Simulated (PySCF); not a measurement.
# Level dependence for SMILES [Cl][Pd-2]([Cl])([Cl])([Cl])([Cl])[Cl], [Cl6Pd]2-

Geometry:
| atom | x (Å) | y (Å) | z (Å) |
| --- | --- | --- | --- |
| Pd1 | 0.000 | -0.001 | 0.000 |
| Cl2 | -0.019 | -0.011 | 2.324 |
| Cl3 | 0.020 | 0.010 | -2.325 |
| Cl4 | 2.324 | 0.004 | 0.020 |
| Cl5 | -2.326 | 0.004 | -0.022 |
| Cl6 | -0.008 | 2.322 | 0.011 |
| Cl7 | 0.009 | -2.328 | -0.008 |

Total charge -2.

Two-component X2C with spin–orbit coupling, PySCF, GFN2-xTB geometry. At PBE/pcSseg-1 (x2c-TZVPall-2c with free s on Pd), spin–orbit X2C, in dichloromethane: σ(Pd, atom 1), ppm = -404.

Q: How do these values move with PBE/pcSseg-1 (x2c-TZVPall-2c with free s on Pd), spin–orbit X2C, in water; PBE/pcSseg-1 (x2c-TZVPall-2c with free s on Pd), spin–orbit X2C?

A: 
```tsv
level	σ(Pd, atom 1), ppm	basis functions
PBE/pcSseg-1 (x2c-TZVPall-2c with free s on Pd), spin–orbit X2C, in water	-386	233
PBE/pcSseg-1 (x2c-TZVPall-2c with free s on Pd), spin–orbit X2C	-486	233
```

σ(Pd, atom 1), ppm: from -486 (PBE/pcSseg-1 (x2c-TZVPall-2c with free s on Pd), spin–orbit X2C) to -386 (PBE/pcSseg-1 (x2c-TZVPall-2c with free s on Pd), spin–orbit X2C, in water).

Time and hardware: 3 timed runs behind this (inputs of 7 atoms) took 74 s to 1.9 min of wall time each, on one thread of Intel Xeon 6975P-C. The hosts were shared with other jobs, which can slow a run.
